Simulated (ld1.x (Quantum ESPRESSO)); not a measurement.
## Building the ultrasoft potential for gadolinium (LDA (PZ), scalar-relativistic).

Gd (Z = 64), ultrasoft, made with ld1.x (Quantum ESPRESSO) 7.5 (LDA (PZ), scalar-relativistic). Core [Kr] 4d10 4f7, reference 5s2 5p6 5d1 6s1.75 6p0.25. Waves: 5s (bound): rcut 1.70, rcutus 2.00 bohr; 6s (bound): rcut 1.70, rcutus 2.00 bohr; 5p (bound): rcut 2.10, rcutus 2.45 bohr; 6p (bound): rcut 2.10, rcutus 2.45 bohr; 5d (bound): rcut 2.70, rcutus 3.10 bohr; 5d channel at 0.25 Ry: rcut 2.70, rcutus 3.10 bohr. Local part: all-electron potential smoothed inside 2.60 bohr (lloc = -1). Core correction: a·sin(br)/r model core, default radius (core density twice the valence density). Augmentation charge: built from norm-conserving waves at rcut, not smoothed further.

All-electron outer shells of the reference configuration (LDA (PZ), scalar-relativistic, ld1.x):

| shell | level (eV) | outermost node (bohr) | outermost maximum (bohr) |
| --- | --- | --- | --- |
| 4d | -147.91 | 0.27 | 0.56 |
| 5s | -50.20 | 0.65 | 1.20 |
| 5p | -27.70 | 0.70 | 1.35 |
| 4f | -9.24 | – | 0.56 |
| 6s | -4.48 | 1.60 | 3.33 |
| 5d | -2.96 | 0.79 | 1.97 |
| 6p | -1.56 | 1.92 | 4.55 |

(1) Does the generator finish with these settings?

## Answers

(1) No. ld1.x (Quantum ESPRESSO) 7.5 stopped with "run_pseudo: Errors in PS-KS equation": the pseudo-atom solver did not find the valence states with the expected number of nodes, which is the usual sign of a ghost state. Before that it printed "Warning: n=1, l=0 expected 0 nodes, found 1".

Timing: the run behind this lasted 1.1 s of wall time on one thread (processor not recorded).
